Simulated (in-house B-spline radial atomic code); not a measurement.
**RPA and G0W0 on PBE: the rutherfordium ion Rf²⁺**

Configuration [Rn] 5f14 7s2, mean-field start PBE. Computed with a B-spline radial code for spherical atoms: all electrons, scalar-relativistic (spin-free one-electron X2C), finite nucleus, each spin shell either full or empty, empty states to l = 9 with an (l + 1/2)⁻⁴ tail; G0W0 by contour deformation at full frequency.

Without the two-electron picture change, the correlation of inner shells comes somewhat too large for so heavy an element.

Command:
```bash
python run_gw.py task.json out
```
Settings (radii: box in bohr, nucleus in fm):
```
Z                        104
electrons                102
configuration            [Rn] 5f14 7s2
hamiltonian              x2c
method                   pbe,pbe
lmax                     9
rms_radius               5.95324
spin_polarised           False
box_radius               17.55
intervals                68
ion_configuration        [Rn] 5f14 7s1
```

Cost of the run: 38 s on 1 thread of Arm Neoverse N1, with other jobs on the host.

Energies (hartree):

| term | value |
| --- | --- |
| mean-field total | -38528.87029 |
| Hartree-Fock functional on these orbitals | -38516.01417 |
| direct second order | -11.654 |
| second-order exchange | 2.7899 |
| SOSEX correction | 2.5883 |

(1) What is the RPA correlation energy, and what remains with SOSEX?

Quasi-particle levels (eV):

```tsv
level	occupied	mean field	Σx - vxc	Σc	QP weight	G0W0
7s	yes	-20.214	-2.00	?	?	?
6d	no	-18.153	6.14	-1.60	0.641	-13.612
```

G0W0 = mean field + (Σx - vxc) + Σc, with Σc (partial-wave tail included) taken at the quasi-particle energy. Only the outer levels were computed. Levels of low weight are left out.

(2) Where does G0W0 put 7s?

(3) What does it cost to remove one electron (to [Rn] 5f14 7s1) by differences of total energies, each species on its own start (correlation terms add to the Hartree-Fock functional)?

## Answers

(1) RPA gives -10.014 hartree (-2.67 eV per electron); RPA + SOSEX gives -7.4254, and the second-order doubles -8.8642 hartree (no singles). SOSEX takes back 26 % of the RPA value.

(2) At -24.113 eV, with Σc = -1.90 eV and a quasi-particle weight of 0.913. The tabulated removal energy is 23.84 ± 0.04 eV (NIST, tabulated theory); the calculation leaves out spin-orbit coupling, Breit and QED terms, and what these don't explain is the method's own error.

(3) PBE 23.776 eV, Hartree-Fock functional 22.031 eV, + RPA 24.210 eV, + RPA + SOSEX 23.830 eV, + second order 25.577 eV. Tabulated: 23.84 ± 0.04 eV (NIST, tabulated theory); the calculation leaves out spin-orbit coupling, Breit and QED terms, and what these don't explain is the method's own error.
